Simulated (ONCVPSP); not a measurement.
**Pseudopotential generation for Hf (Z = 72): ONCV, LDA (Perdew-Zunger), fully relativistic.**

ONCVPSP 4.0.1 input, shortened (lines: element, Z, core and valence counts, functional; n l f; lmax; l rc ep ncon nbas qcut; lloc lpopt rc5 dvloc0; l nproj debl; icmod fcfact rcfact), LDA (Perdew-Zunger), fully relativistic:

```
  Hf 72.00   12    3        3      upf
    1    0    2.00
    2    0    2.00
    2    1    6.00
    3    0    2.00
    3    1    6.00
    3    2   10.00
    4    0    2.00
    4    1    6.00
    4    2   10.00
    4    3   14.00
    5    0    2.00
    5    1    6.00
    5    2    2.00
    6    0    1.00
    6    1    1.00
    2
    0    2.30    0.00    4    8    2.80
    1    3.70    0.00    4    8    2.10
    2    3.20    0.00    4    9    4.50
    4    5    1.90   -1.00
    0    2    3.40
    1    2    1.20
    2    2    1.80
    3    5.50    1.30
```

Open shells are filled in proportion to 2j + 1.

Task: Does this generation succeed?

Result: No. ONCVPSP 4.0.1 stopped with "optimize: ERROR ps0norm > uunorm, code will stop": the continuity conditions at rc already need more norm inside rc than the all-electron wave has, so norm conservation cannot be met. It happened in the s channel.

Cost: the ONCVPSP run behind this lasted 0.41 s of wall time on one thread (processor not recorded).
